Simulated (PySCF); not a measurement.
**Ionisation energy of No⁷⁵⁺ by level of theory**

No⁷⁵⁺ [Ar] 3d9 (2D) → No⁷⁶⁺ [Ar] 3d8 (3F), as a difference of total energies. Calculation: PySCF 2.14, in an even-tempered Gaussian basis (17 s from 25 bohr⁻², ratio 2.5; 13 p from 33 bohr⁻², ratio 2.5; 7 d from 33 bohr⁻², ratio 2.5; 4 f from 130 bohr⁻², ratio 2.7; 3 g from 200 bohr⁻², ratio 2.7); scalar relativity by spin-free X2C-1e. Correlated levels: outer shells: [Ne] frozen; virtual orbitals above 40 to 60 times the deepest correlated orbital energy dropped. The calculations carry no spin-orbit coupling.

| method | ionisation energy (eV) |
| --- | --- |
| UHF | 9992.5 |
| LDA | 9990.4 |
| PBE | 9989.1 |
| PBE0 | 9990.6 |
| r2SCAN | 9988.9 |
| M06-2X | 9995.0 |
| r2SCANh | 9989.5 |
| MP2 (outer shells) | 9994.3 |
| SCS-MP2 (outer shells) | 9994.1 |

Spin-orbit coupling is strong in these open shells (close to jj coupling). The scalar numbers leave it out and a first-order estimate fails, so it can dominate the gap to the real levels.

Breit and QED terms and the two-electron picture change are absent.

For comparison: 9860 ± 100 eV (theoretical estimate listed by NIST; NIST Atomic Spectra Database, ionization energies).
